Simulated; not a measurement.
# A rate constant, worked out

An elementary step of SiN$_{2}$H$_{6}$S, singlet (SiN₂H₆S ([NH2][SiH]([NH2])[SH]) → SiN₂H₄ ([NH2][Si][NH2]) + H₂S; Si–S, Si–H broken or loosened, S–H formed or tightened). The start structure is the reactant molecule, and the electronic barrier above it is 2.913 eV by CCSD(T) at an estimated basis limit (MP2 extrapolated from triple and quadruple zeta, plus CCSD(T) − MP2 in triple zeta). Program: an electronic-structure code. Basis: def2-TZVPP and def2-QZVPP. Cores are frozen in the correlated methods. Extrapolation: Hartree–Fock as exp(−7.88 √X), correlation as X^−2.97. Harmonic wavenumbers at PBE0-D4/def2-TZVP, in cm⁻¹:

Start: 167, 199, 242, 280, 298, 367, 398, 443, 494, 708, 746, 805, 822, 888, 900, 958, 1570, 1579, 2192, 2718, 3601, 3616, 3698, 3718.

Saddle: 952i, 116, 131, 143, 215, 270, 338, 358, 374, 422, 501, 725, 802, 917, 926, 990, 1568, 1587, 1669, 2717, 3591, 3597, 3696, 3705.

Q: Work out the transition-state-theory rate constant at 400 K from these numbers alone (harmonic vibrations; rotation, path degeneracy and anharmonicity left out), and the Wigner tunnelling factor. Use 1 cm⁻¹ = 1.2398 × 10⁻⁴ eV and k_B = 8.617 × 10⁻⁵ eV/K.

A: Zero-point energies, half the sums: start 31407/2 cm⁻¹ = 1.9470 eV; saddle, real modes only, 29358/2 cm⁻¹ = 1.8200 eV.
Barrier with zero-point energy: 2.913 + 1.8200 − 1.9470 = 2.7860 eV.
k_BT = 0.03447 eV, so the barrier is 80.83 k_BT.
Vibrational partition functions from the zero-point level, ln q = −Σ ln(1 − exp(−hν/k_BT)): start 4.263, saddle 5.710.
k = (k_BT/h) exp(ln q‡ − ln q) exp(−E0/k_BT), with log₁₀(k_BT/h in s⁻¹) = 12.92: log₁₀ k = 12.92 + (1.447 − 80.83)/2.3026 = -21.56, so k ≈ 3 × 10^(-22) s⁻¹.
Wigner factor: 1 + (hν‡/k_BT)²/24 = 1 + (3.42)²/24 = 1.49. A change of 1 kcal/mol (0.043 eV) in the barrier would change k by a factor of 3.5 at this temperature.

The T1 diagnostic stays at or below 0.015. The restricted Hartree–Fock reference is unstable towards an unrestricted one at one or more of these structures.

Losses and insertions of silylenes and their heavier kin drive the gas-phase chemistry of silicon and germanium vapour deposition.

Labels in which every atom is bracketed show which atoms are joined, not bond orders.

For scale, one of the runs: CCSD(T)/def2-TZVPP, 230 basis functions, launched by `dft run in.yaml --threads 4 --pin off --events-out ev --progress --plain --max-ram 9574MiB`. The run took 110 s on 4 CPU threads of an Arm Neoverse N1 (shared host), with 3.8 GiB of host memory at its peak.
